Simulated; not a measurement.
Predict a relaxed structure of HfCp2MeH (C11H14Hf), charge 0, singlet, at PBE-D4/def2-SVP.


```xyz
26

Hf   -0.0058   -0.3828   -0.0584
C    -1.7468    0.1868   -1.8065
C    -0.6531   -0.3823   -2.5200
C     0.4599    0.5056   -2.4005
C     0.0520    1.6230   -1.6203
C    -1.3070    1.4203   -1.2346
H    -2.7495   -0.2439   -1.7102
H    -0.6582   -1.3338   -3.0637
H     1.4577    0.3425   -2.8266
H     0.6746    2.4863   -1.3558
H    -1.9173    2.1038   -0.6303
C     1.2234   -0.9688    2.1135
C     0.4860    0.2224    2.3619
C     1.0184    1.2513    1.5285
C     2.1017    0.6908    0.7784
C     2.2273   -0.6812    1.1421
H     1.0352   -1.9492    2.5685
H    -0.3561    0.3251    3.0567
H     0.6821    2.2954    1.5010
H     2.7351    1.2246    0.0593
H     2.9606   -1.3919    0.7454
C    -1.8628   -1.2275    0.9111
H    -1.6306   -1.8475    1.8039
H    -2.3884   -1.8813    0.1779
H    -2.6019   -0.4582    1.2326
H     0.7638   -1.9294   -0.7540
```
The metal has 12 neighbours: C 2.53 Å, C 2.55 Å, C 2.55 Å, C 2.54 Å, C 2.52 Å, C 2.56 Å, C 2.54 Å, C 2.50 Å, C 2.51 Å, C 2.55 Å, C 2.26 Å, H 1.86 Å. This is one stationary point.

In the def2 sets Hf takes a core potential; there is no spin–orbit coupling. The relaxation made no stability test and no search for a lower SCF solution.

The PBE-D4/def2-SVP relaxation behind this (26 atoms in its input) needed 14 s of wall time on one NVIDIA H100 GPU, with 2 threads of AMD EPYC 7R13. Command: `dft run in.yaml --threads 2 --pin off --events-out ev --progress --plain --max-ram 22528MiB --backend cuda --devices 0, --max-vram 18GiB`. The host and GPU were shared with other jobs. The program was a development build.
